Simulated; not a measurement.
Species: Db-. Configuration: [Rn] 5f14 6d4 7s2.

All-electron calculation, scalar-relativistic Kohn-Sham, r2SCAN, spin-polarised, spherical densities, finite nucleus; open shells are filled with parallel spins first (spin-orbit coupling, left out, can overturn this in heavy ions); meta-GGA in the generalised Kohn-Sham scheme; Fermi nuclear charge, rms radius 5.96 fm (estimated from 0.836 A^(1/3) + 0.57 fm); hard spherical wall at 1.5 bohr. Program: a radial shooting solver on a logarithmic mesh with Libxc functionals.

Energy parts (hartree):
part                        energy
total                  -39355.7786
kinetic                 50010.5681
electron-nucleus      -103874.4157
Hartree                 15127.1853
exchange-correlation     -619.1163

Orbitals (lengths in bohr, moments of r in powers of bohr; r(90%) holds 90 % of the orbital's charge):
orbital  occ.  eigenvalue (hartree)  r(90%)  <1/r>      <r>      <r^2>
1s down     1             -5936.468  0.0208  159.7  0.01105  0.0001756
1s up       1             -5936.468  0.0208  159.7  0.01105  0.0001756
2s up       1             -1165.910  0.0730  37.75  0.04634   0.002575
2s down     1             -1165.862  0.0730  37.75  0.04634   0.002575
2p up       3             -911.6813  0.0743  28.72  0.04521   0.002516
2p down     3             -911.6380  0.0743  28.72  0.04521   0.002516
3s up       1             -300.7606   0.177  13.67   0.1202    0.01660
3s down     1             -300.7498   0.177  13.67   0.1202    0.01660
3p up       3             -232.0468   0.192  11.20   0.1279    0.01902
3p down     3             -232.0334   0.192  11.20   0.1279    0.01902
3d up       5             -184.2450   0.182  10.18   0.1174    0.01611
3d down     5             -184.2134   0.182  10.18   0.1174    0.01611
4s up       1             -76.95464   0.368  5.974   0.2577    0.07493
4s down     1             -76.92365   0.368  5.972   0.2577    0.07496
4p up       3             -54.66910   0.410  5.028   0.2842    0.09171
4p down     3             -54.64756   0.410  5.027   0.2842    0.09169
4d up       5             -36.41334   0.434  4.511   0.2942    0.09950
4d down     5             -36.38181   0.433  4.511   0.2941    0.09944
4f up       7             -18.52488   0.434  4.154   0.2834    0.09313
4f down     7             -18.48851   0.433  4.154   0.2833    0.09304
5s up       1             -13.21222   0.743  2.726   0.5267     0.3104
5s down     1             -13.10930   0.746  2.722   0.5276     0.3115
5p up       3              -6.27541   0.869  2.258   0.6081     0.4148
5p down     3              -6.20197   0.870  2.249   0.6096     0.4166
5d up       5              -0.13847    1.01  1.889   0.6976     0.5454
5d down     5              -0.08324    1.01  1.885   0.6976     0.5450
6s up       1               3.50748    1.23  1.458   0.9307     0.9414
6s down     1               3.63674    1.23  1.477   0.9254     0.9327
5f up       7               5.68833    1.14  1.545   0.8027     0.7133
5f down     7               5.76009    1.13  1.550   0.7997     0.7078
6p up       3               6.50946    1.26  1.453   0.9510     0.9953
6p down     3               6.70516    1.26  1.465   0.9474     0.9896
6d up       4              10.18567    1.28  1.533   0.9311     0.9809
6d down     0              10.40558    1.28  1.535   0.9306     0.9800
6f up       0              14.68440    1.29  1.645   0.8713     0.8948
6f down     0              14.88583    1.29  1.637   0.8745     0.9000
7s up       1              17.58303    1.32  1.752   0.9078     0.9530
7s down     1              17.65860    1.32  1.745   0.9113     0.9595
7p up       0              21.89821    1.33  1.756   0.8949     0.9345
7p down     0              21.96859    1.33  1.757   0.8958     0.9366
7d up       0              26.21606    1.33  1.781   0.8744     0.9050
7d down     0              26.30029    1.33  1.788   0.8735     0.9040

The highest occupied level is 7s down at 480.52 eV. The configuration is held as typed, so some empty levels lie below it. The density falls to 0.001 e/bohr^3 at r = 1.49 bohr. Spin moment in Bohr magnetons: 4. The spin density at the nucleus is -121.0 e/bohr^3 (1s -3.8, 2s -75.4, 3s 33.6, 4s 104.0, 5s 56.8, 6s -336.2, 7s 100.1).

Timing: the calculation behind this needed 0.44 s of wall time on one thread (processor not recorded).
